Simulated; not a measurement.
Reaction (cleavage of the Si–B bond): `C[SiH2]B(N)F` + `C=C(O)F` → `C=C(F)O[SiH2]C` + `NBF`

Isolated molecules relaxed with PBE0-D4/def2-TZVP; ΔE leaves out vibrations. CBS: MP2 limit from def2 TZ/QZ plus the TZ coupled-cluster correction, frozen cores. This one scheme is used for every species. DFT in def2-TZVPP. One conformer a species, not always the lowest.

| level | ΔE (kJ/mol) | difference from CCSD(T)/CBS |
| --- | --- | --- |
| ωB97X-V | -117.8 | 3.1 |
| B2PLYP | -124.6 | -3.7 |
| r2SCAN | -116.1 | 4.8 |
| PBE0 | -105.0 | 15.9 |
| MP2/def2-TZVPP | -128.6 | -7.7 |
| CCSD/def2-TZVPP | -123.1 | -2.2 |
| HF/def2-QZVPP | -142.0 | -21.1 |
| SCS-MP2/def2-QZVPP | -130.7 | -9.8 |
| HF/CBS(def2) | -142.2 | -21.3 |
| MP2/CBS(def2) | -128.8 | -7.9 |
| CCSD(T)/CBS | -120.9 | 0 |

Largest T1 diagnostic among the species: 0.012.

In def2-TZVPP, CCSD(T) changes the Hartree–Fock value by +19.9 kJ/mol (the triples alone add +2.4 kJ/mol) and MP2 changes it by +12.0 kJ/mol. From PBE to PBE0 (25 % exact exchange), in def2-TZVPP and without D4, ΔE moves by −7.5 kJ/mol.

CCSD(T)/CBS has its own doubt, a few kJ/mol and more with outer-core shells, so smaller differences from it don't rank the levels.

Wall time of a run on species here: CCSD(T)/def2-QZVPP single point, 2.8 min. It ran on 2 threads (processor not recorded). Development build of the program.
